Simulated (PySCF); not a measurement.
Compound: C₆H₁₁F₃Si.
Geometry (PBE0-D3(BJ)/def2-SVP, Å), atoms numbered from 1 in this order:
```xyz
21
C6H11F3Si angstrom
C     -0.7521    0.8848    1.2365
C     -0.8672   -0.1331    0.0985
C     -1.1926    0.5827   -1.2156
C     -1.9510   -1.1649    0.4219
Si     0.7938   -1.0425   -0.0742
C      2.1524    0.1801   -0.5250
F      2.0954    0.7175   -1.7624
C      3.1475    0.6022    0.2623
F      3.3234    0.1814    1.4907
F      4.0561    1.4738   -0.0836
H     -1.7082    1.4210    1.3684
H      0.0235    1.6402    1.0318
H     -0.5077    0.4034    2.1973
H     -0.4153    1.3117   -1.4910
H     -1.2952   -0.1261   -2.0529
H     -2.1486    1.1279   -1.1247
H     -1.7450   -1.6980    1.3643
H     -2.0524   -1.9172   -0.3770
H     -2.9307   -0.6676    0.5325
H      1.1776   -1.7006    1.2091
H      0.7279   -2.0544   -1.1726
```

Level: PBE0/pcSseg-1 in PySCF, non-relativistic, on one gas-phase PBE0-D3(BJ)/def2-SVP geometry that isn't relaxed in the solvent. The solvent is an IEF-PCM continuum (van der Waals radii × 1.2). The model holds no explicit solvent molecules, cavitation or dispersion.

Gas phase at PBE0/pcSseg-1: HOMO -7.29 eV, LUMO -0.12 eV, dipole 1.75 D.

Task: What does the continuum do to the energy, the frontier levels and the dipole at PBE0/pcSseg-1 in benzene and chloroform?

Result: 
```csv
solvent,ε,E(solvent) − E(gas) (kJ/mol),polarisation term (kJ/mol),distortion of the solute (kJ/mol),HOMO (eV),LUMO (eV),dipole (D)
benzene,2.271,-3.38,-3.51,0.13,-7.25,-0.06,1.93
chloroform,4.711,-5.32,-5.64,0.32,-7.23,-0.04,2.03
```

Polarisation term: ½ Σ q·V over the induced surface charges. Distortion: the rise of the solute's own energy as its density leaves the gas-phase optimum. From benzene to chloroform the lowering changes by a factor 1.57, Onsager's factor (ε − 1)/(2ε + 1) by 1.55 and ε itself by 2.1.

Task: Which radius a makes the point-dipole formula ΔE = −[(ε − 1)/(2ε + 1)]·μ²/a³ give the value in chloroform, with the gas-phase dipole?

Result: μ = 0.687 au and |ΔE| = 0.00203 Eh give a = 2.31 Å; the farthest nucleus lies 4.32 Å from the centroid of the nuclei, so such a sphere wouldn't even hold the nuclei. The formula assumes a rigid point dipole at the centre of a sphere.

Task: Give the dipole vector in the frame of the coordinates (D, pointing from negative to positive charge), gas and chloroform.

Result: Gas (-1.50, -0.47, 0.76), solvent (-1.73, -0.56, 0.91). Its length changes by +16 % and its direction by 1°.

Task: Which Mulliken charges (PBE0/pcSseg-1) respond most in benzene (means over atoms taken as equivalent)?

Result: 
```tsv
atoms	environment	gas (e)	solvent (e)	change
F7	vinyl fluorine	-0.279	-0.285	-0.006
C1/C3/C4	methyl carbon	-0.188	-0.192	-0.004
Si5	SiH2 silicon	+0.671	+0.675	+0.004
C8	=CF2 carbon	+0.574	+0.578	+0.004
F10	vinyl fluorine	-0.221	-0.224	-0.003
C2	sp3 carbon bound to silicon	-0.765	-0.762	+0.003
H11 (×9)	methyl hydrogen	+0.121	+0.123	+0.002
F9	vinyl fluorine	-0.227	-0.229	-0.002
```

The run took 54 s wall on one thread, Arm Neoverse V2 (aarch64) (shared host), and the process peaked at 1.3 GiB of memory. This is the whole shielding run at PBE0/pcSseg-1 in chloroform, SCF included.
